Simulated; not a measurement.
Correlation energies from several functionals, in hartree. Species: Ag+ [Kr] 4d10; Cm+ [Rn] 5f7 7s2; Cu28+ 1s1; In2+ [Kr] 4d10 5s1. Calculated with a radial shooting solver on a logarithmic mesh with Libxc functionals: non-relativistic Kohn-Sham, PBE, spin-polarised, spherical densities, point nucleus. Every spin shell is full or empty, so the densities are truly spherical. Functionals are evaluated on that one density, not self-consistently.

functional      Ag+      Cm+       Cu28+     In2+
PW92        -4.4112  -10.091   -0.065044  -4.5663
PZ          -4.4089  -10.095   -0.065840  -4.5638
Wigner      -2.4688  -5.0573           0  -2.5110
Chachiyo    -4.3520  -9.9791   -0.064771  -4.5064
PBE         -2.4568  -6.0119  -0.0060469  -2.5407
PBEsol      -2.7794  -6.7100  -0.0086513  -2.8732
LYP         -2.3445  -5.1890           0  -2.4153
P86         -2.7783  -6.7472   -0.038776  -2.8740
PW91        -2.6538  -6.4404   -0.010871  -2.7466
OP (B88)    -2.2817  -5.0955           0  -2.3509
revTPSS     -2.4879  -6.0572           0  -2.5699
SCAN        -2.4497  -6.0830           0  -2.5305
r2SCAN      -2.4629  -6.0941           0  -2.5444
B95         -2.9810  -7.5208           0  -3.0993
Tao-Mo      -2.3718  -5.8963           0  -2.4548

Cost: 4 timed runs behind this needed 0.07 to 0.49 s of wall time each, on one thread (processor not recorded).
